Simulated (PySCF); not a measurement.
Ionisation energy of No(60+) by level of theory

No(60+) [Kr] 4d6 (5D) → No(61+) [Kr] 4d5 (6S), as a difference of total energies. Calculation: PySCF 2.14, in an uncontracted even-tempered set (18 s from 9.5 bohr⁻², ratio 2.5; 14 p from 12 bohr⁻², ratio 2.5; 8 d from 12 bohr⁻², ratio 2.5; 4 f from 54 bohr⁻², ratio 2.7; 3 g from 81 bohr⁻², ratio 2.7); the spin-free X2C one-electron Hamiltonian (Gaussian nucleus). The calculations carry no spin-orbit coupling.

```json
{"method": "UHF", "ionisation energy (eV)": "3991.6"}
{"method": "PW91", "ionisation energy (eV)": "3996.2"}
{"method": "MN15", "ionisation energy (eV)": "4000.1"}
```

Spin-orbit coupling is strong in these open shells (close to jj coupling). The scalar numbers leave it out and a first-order estimate fails, so it can dominate the gap to the real levels.

Breit and QED terms and the two-electron picture change are absent.

For comparison: 3962 ± 10 eV (theoretical estimate listed by NIST; NIST Atomic Spectra Database, ionization energies).
